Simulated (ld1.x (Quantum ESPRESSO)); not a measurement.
## Ra (Z = 88): PAW pseudisation with BLYP, scalar-relativistic reference atom.

Input for ld1.x (Quantum ESPRESSO) 7.5:

```
&input
   title='Ra', zed=88., rel=1, dft='BLYP', iswitch=3,
   config='[Rn] 6d0 7s2 7p0',
   nld=3, rlderiv=5.15, eminld=-5.0, emaxld=5.0, deld=0.02
 /
 &inputp
   pseudotype=3, lpaw=.true., tm=.true., lloc=-1, rcloc=3.60,
   nlcc=.true., rcore=2.55,
   which_augfun='BESSEL', rmatch_augfun=2.25,
   file_pseudopw='Ra.UPF', file_wfcaegen='ae.wfc', file_wfcncgen='nc.wfc', file_beta='beta', file_chi='chi', file_wfcusgen='us.wfc'
 /
6
6S  1  0   2.00   0.00  2.25  2.65  0.0
7S  2  0   2.00   0.00  2.25  2.65  0.0
6P  2  1   6.00   0.00  3.30  4.05  0.0
7P  3  1   0.00   0.00  3.30  4.05  0.0
6D  3  2   0.00   0.00  4.10  4.75  0.0
6D  3  2   0.00   0.25  4.10  4.75  0.0
 &test
   configts(1)='6s2 6p6 6d0 7s2 7p0'
 /
```

Command:

```bash
ld1.x < Ra.in > Ra.out
```

Output (shortened: banner, matrices, multipoles, cross overlaps and the repeated all-electron block are left out):

```
Program LD1 v.7.5
     --------------------------- All-electron run ----------------------------

     Ra
     scalar relativistic calculation

     atomic number is 88.00
     dft =BLYP   lsd =0 sic =0 latt =0  beta=0.20 tr2=1.0E-14
     Exchange-correlation= BLYP
                           (   1   3   1   3   0   0   0)
     mesh =1287 r(mesh) =  99.25211 a.u. xmin = -7.00 dx = 0.01250
     1 Ry =  13.60569312 eV, c = 137.03599908

     n l     nl                  e(Ry)          e(Ha)          e(eV)
     1 0     1S 1( 2.00)     -7662.4481     -3831.2241   -104252.9176
     2 0     2S 1( 2.00)     -1408.1627      -704.0814    -19159.0300
     2 1     2P 1( 6.00)     -1185.9091      -592.9546    -16135.1155
     3 0     3S 1( 2.00)      -349.2662      -174.6331     -4752.0093
     3 1     3P 1( 6.00)      -286.8650      -143.4325     -3902.9966
     4 0     4S 1( 2.00)       -85.6518       -42.8259     -1165.3526
     4 1     4P 1( 6.00)       -65.2460       -32.6230      -887.7167
     3 2     3D 1(10.00)      -229.1520      -114.5760     -3117.7717
     5 0     5S 1( 2.00)       -17.7990        -8.8995      -242.1675
     5 1     5P 1( 6.00)       -11.7059        -5.8530      -159.2674
     4 2     4D 1(10.00)       -43.5035       -21.7517      -591.8953
     6 0     6S 1( 2.00)        -2.5533        -1.2767       -34.7395
     5 2     5D 1(10.00)        -5.0614        -2.5307       -68.8637
     4 3     4F 1(14.00)       -20.0018       -10.0009      -272.1378
     6 1     6P 1( 6.00)        -1.1999        -0.6000       -16.3261
     6 2     6D 1( 0.00)        -0.0845        -0.0422        -1.1496
     7 0     7S 1( 2.00)        -0.2305        -0.1153        -3.1361
     7 1     7P 1( 0.00)        -0.0643        -0.0322        -0.8754

     final scf error:  6.2E-15 reached in  36 iterations

     Etot =  -49951.006666 Ry,  -24975.503333 Ha, -679618.067885 eV

     Ekin =   57799.478525 Ry,   28899.739263 Ha,  786401.967482 eV
     Encl = -125679.605034 Ry,  -62839.802517 Ha,-1709958.137917 eV
     Eh   =   18803.977301 Ry,    9401.988651 Ha,  255841.144655 eV
     Exc  =    -874.857458 Ry,    -437.428729 Ha,  -11903.042105 eV

     normalization and overlap integrals

     s(1S/1S) =  1.000000  <r> =   0.0145  <r2> =    0.0003  r(max) =   0.0087
     s(2S/2S) =  1.000000  <r> =   0.0612  <r2> =    0.0044  r(max) =   0.0516
     s(2P/2P) =  1.000000  <r> =   0.0564  <r2> =    0.0039  r(max) =   0.0438
     s(3S/3S) =  1.000000  <r> =   0.1578  <r2> =    0.0285  r(max) =   0.1455
     s(3P/3P) =  1.000000  <r> =   0.1611  <r2> =    0.0301  r(max) =   0.1474
     s(4S/4S) =  1.000000  <r> =   0.3438  <r2> =    0.1333  r(max) =   0.3239
     s(4P/4P) =  1.000000  <r> =   0.3687  <r2> =    0.1544  r(max) =   0.3448
     s(3D/3D) =  1.000000  <r> =   0.1463  <r2> =    0.0250  r(max) =   0.1207
     s(5S/5S) =  1.000000  <r> =   0.7312  <r2> =    0.5977  r(max) =   0.6857
     s(5P/5P) =  1.000000  <r> =   0.8256  <r2> =    0.7653  r(max) =   0.7673
     s(4D/4D) =  1.000000  <r> =   0.3843  <r2> =    0.1700  r(max) =   0.3491
     s(6S/6S) =  1.000000  <r> =   1.6729  <r2> =    3.1319  r(max) =   1.5071
     s(5D/5D) =  1.000000  <r> =   0.9961  <r2> =    1.1306  r(max) =   0.8804
     s(4F/4F) =  1.000000  <r> =   0.3877  <r2> =    0.1772  r(max) =   0.3081
     s(6P/6P) =  1.000000  <r> =   2.0998  <r2> =    4.9839  r(max) =   1.8407
     s(6D/6D) =  1.000000  <r> =   4.3547  <r2> =   23.2804  r(max) =   3.0730
     s(7S/7S) =  1.000000  <r> =   4.7322  <r2> =   25.3777  r(max) =   4.0457
     s(7P/7P) =  1.000000  <r> =   7.1874  <r2> =   59.5230  r(max) =   5.8865

     ------------------------ End of All-electron run ------------------------

     --------------------- Generating PAW atomic setup --------------------

      Generating local potential from pseudized AE potential:
      Matching radius rcloc =   3.6000

      Local pseudo, rcloc= 3.570 Estimated cut-off energy=     1.94 Ry

      Computing core charge for nlcc:

       r > 2.58 : true rho core
       r < 2.58 : rho core = a sin(br)/r    a=   0.07  b=   1.12

      Integrated core pseudo-charge :   0.18
      Wfc-us  6S rcutus= 2.645  Estimated cut-off energy=     7.92 Ry
      Wfc-us  7S rcutus= 2.645  Estimated cut-off energy=    15.85 Ry
      Wfc-us  6P rcutus= 4.046  Estimated cut-off energy=     5.42 Ry
      Wfc-us  7P rcutus= 4.046  Estimated cut-off energy=    10.16 Ry
      Wfc-us  6D rcutus= 4.700  Estimated cut-off energy=     5.19 Ry
      Wfc-us  6D rcutus= 4.700  Estimated cut-off energy=     8.33 Ry

     Required augmentation: BESSEL   radius:    2.250000
     Suggested rho cutoff for augmentation:  19.16 Ry

     Estimated PAW energy = -913.122019 Ryd

     ------------------- End of pseudopotential generation -------------------

     Computing logarithmic derivative in   5.16256
     Message from routine run_pseudo:
     Warning: convergence not achieved
     Computing logarithmic derivative in   5.16256
     Computing the partial wave expansion
     R is outside the sphere for l=    0 j= 0.00
     R is outside the sphere for l=    0 j= 0.00
     R is outside the sphere for l=    1 j= 0.00
     R is outside the sphere for l=    1 j= 0.00
     R is outside the sphere for l=    2 j= 0.00
     R is outside the sphere for l=    2 j= 0.00

     ---------------------- Testing the pseudopotential ----------------------

     Ra
     scalar relativistic calculation

     atomic number is 88.00   valence charge is 10.00
     dft = SLA  LYP  B88  BLYP   lsd =0 sic =0 latt =0  beta=0.20 tr2=1.0E-14
     mesh =1287 r(mesh) =  99.25211 xmin = -7.00 dx = 0.01250

     n l     nl             e AE (Ry)        e PS (Ry)    De AE-PS (Ry)
     1 0     6S   1( 2.00)       -2.55331       -2.55327       -0.00004
     2 1     6P   1( 6.00)       -1.19994       -1.19992       -0.00003
     3 2     6D   1( 0.00)       -0.08449       -0.08449       -0.00001
     2 0     7S   1( 2.00)       -0.23050       -0.23049       -0.00001
     3 1     7P   1( 0.00)       -0.06434       -0.06434       -0.00000

     eps = 1.4E-10  iter =201

     Etot =  -49951.006666 Ry,  -24975.503333 Ha, -679618.067885 eV
     Etotps =  -913.122018 Ry,    -456.561009 Ha,  -12423.657961 eV

     Ekin =     103.371167 Ry,      51.685583 Ha,    1406.436371 eV
     Encl =    -178.933340 Ry,     -89.466670 Ha,   -2434.512117 eV
     Ehrt =      37.297770 Ry,      18.648885 Ha,     507.462007 eV
     Ecxc =    -874.857614 Ry,    -437.428807 Ha,  -11903.044223 eV
     (Ecc =      -0.049808 Ry,      -0.024904 Ha,      -0.677666 eV)

     ---------------------- End of pseudopotential test ----------------------
```

The ghost test of this file was not conclusive. Its overlap operator is not positive definite in a basis up to 400 Ry (lowest eigenvalue p -1.81), so the file is unfit for use: the generalised eigenproblem breaks down once the basis is large enough, and its test numbers describe a broken file.

Generation and configuration tests took about 7 s on one core of a shared server CPU.

Transferability test of the new file with ld1.x, input:

```
&input
   title='Ra', zed=88., rel=1, dft='BLYP', iswitch=2,
   config='[Rn] 6d0 7s2 7p0'
 /
 &test
   file_pseudo='Ra.UPF', nconf=8,
   configts(1)='6s2 6p6 6d0 7s2 7p0',
   configts(2)='6s2 6p6 6d0 7s1 7p0',
   configts(3)='6s2 6p6 6d0 7s0 7p0',
   configts(4)='6s2 6p6 6d0 7s1.5 7p0',
   configts(5)='6s2 6p6 6d1 7s0 7p0',
   configts(6)='6s2 6p6 6d0 7s0 7p2',
   configts(7)='6s2 6p6 6d0.5 7s1.5 7p0',
   configts(8)='6s2 6p6 6d0 7s0 7p1'
 /
```

```bash
ld1.x < Ra.test.in > Ra.test.out
```

Pseudopotential blocks of its output, shortened (energy terms left out; the distinct warnings before each block abridged to one line each):

```
     Warning: convergence not achieved
     ---------------------- Testing the pseudopotential ----------------------

     n l     nl             e AE (Ry)        e PS (Ry)    De AE-PS (Ry)
     1 0     6S   1( 2.00)       -2.55331       -2.55327       -0.00004
     2 1     6P   1( 6.00)       -1.19994       -1.19992       -0.00003
     3 2     6D   1( 0.00)       -0.08449       -0.08449       -0.00001
     2 0     7S   1( 2.00)       -0.23050       -0.23049       -0.00001
     3 1     7P   1( 0.00)       -0.06434       -0.06434       -0.00000

     eps = 4.9E-10  iter =201

     Etot =  -49951.006666 Ry,  -24975.503333 Ha, -679618.067884 eV
     Etotps =  -913.122033 Ry,    -456.561017 Ha,  -12423.658171 eV

     ---------------------- End of pseudopotential test ----------------------

          Warning: convergence not achieved
     ---------------------- Testing the pseudopotential ----------------------

     n l     nl             e AE (Ry)        e PS (Ry)    De AE-PS (Ry)
     1 0     6S   1( 2.00)       -2.97265       -2.97108       -0.00157
     2 1     6P   1( 6.00)       -1.61406       -1.61269       -0.00138
     3 2     6D   1( 0.00)       -0.44367       -0.44312       -0.00055
     2 0     7S   1( 1.00)       -0.56642       -0.56592       -0.00051
     3 1     7P   1( 0.00)       -0.34009       -0.35612        0.01603  !

     eps = 8.2E-10  iter =201

     Etot =  -49950.612261 Ry,  -24975.306130 Ha, -679612.701724 eV
     Etotps =  -912.727753 Ry,    -456.363876 Ha,  -12418.293706 eV
     dEtot_ae =       0.394405 Ry
     dEtot_ps =       0.394281 Ry,   Delta E=       0.000125 Ry

     ---------------------- End of pseudopotential test ----------------------

          BEWARE! Errors in PS-KS equations
     Warning: n=1, l=0 expected 0 nodes, found 1
     Warning: n=2, l=0 expected 1 nodes, found 3
     Warning: n=2, l=1 expected 0 nodes, found 1
     ---------------------- Testing the pseudopotential ----------------------

     n l     nl             e AE (Ry)        e PS (Ry)    De AE-PS (Ry)
     1 0     6S   1( 2.00)       -3.45961       -3.48520        0.02559  !
     2 1     6P   1( 6.00)       -2.09112       -2.09112        0.00000
     3 2     6D   1( 0.00)       -0.85819       -0.85819        0.00000
     2 0     7S   1( 0.00)       -0.93857       -0.93857        0.00000
     3 1     7P   1( 0.00)       -0.64749       -0.64749        0.00000

     eps = 5.1E-19  iter =  4

     Etot =  -49949.861428 Ry,  -24974.930714 Ha, -679602.486127 eV
     Etotps =  -883.869871 Ry,    -441.934936 Ha,  -12025.662229 eV
     dEtot_ae =       1.145238 Ry
     dEtot_ps =      29.252162 Ry,   Delta E=     -28.106924 Ry

     ---------------------- End of pseudopotential test ----------------------

          Warning: convergence not achieved
     ---------------------- Testing the pseudopotential ----------------------

     n l     nl             e AE (Ry)        e PS (Ry)    De AE-PS (Ry)
     1 0     6S   1( 2.00)       -2.75332       -2.75260       -0.00072
     2 1     6P   1( 6.00)       -1.39787       -1.39734       -0.00053
     3 2     6D   1( 0.00)       -0.25557       -0.25542       -0.00015
     2 0     7S   1( 1.50)       -0.39249       -0.39229       -0.00021
     3 1     7P   1( 0.00)       -0.19542       -0.19785        0.00243

     eps = 1.3E-09  iter =201

     Etot =  -49950.851514 Ry,  -24975.425757 Ha, -679615.956932 eV
     Etotps =  -912.966849 Ry,    -456.483424 Ha,  -12421.546774 eV
     dEtot_ae =       0.155152 Ry
     dEtot_ps =       0.155185 Ry,   Delta E=      -0.000033 Ry

     ---------------------- End of pseudopotential test ----------------------

          Warning: convergence not achieved
     ---------------------- Testing the pseudopotential ----------------------

     n l     nl             e AE (Ry)        e PS (Ry)    De AE-PS (Ry)
     1 0     6S   1( 2.00)       -2.90320       -2.90362        0.00042
     2 1     6P   1( 6.00)       -1.55092       -1.55246        0.00153
     3 2     6D   1( 1.00)       -0.40419       -0.40502        0.00083
     2 0     7S   1( 0.00)       -0.53561       -0.53570        0.00008
     3 1     7P   1( 0.00)       -0.31933       -0.31925       -0.00008

     eps = 4.4E-10  iter =201

     Etot =  -49950.485261 Ry,  -24975.242630 Ha, -679610.973803 eV
     Etotps =  -912.600712 Ry,    -456.300356 Ha,  -12416.565233 eV
     dEtot_ae =       0.521405 Ry
     dEtot_ps =       0.521321 Ry,   Delta E=       0.000084 Ry

     ---------------------- End of pseudopotential test ----------------------
```

The test run then stopped with an error in new_paw_hamiltonian: “negative rho”.
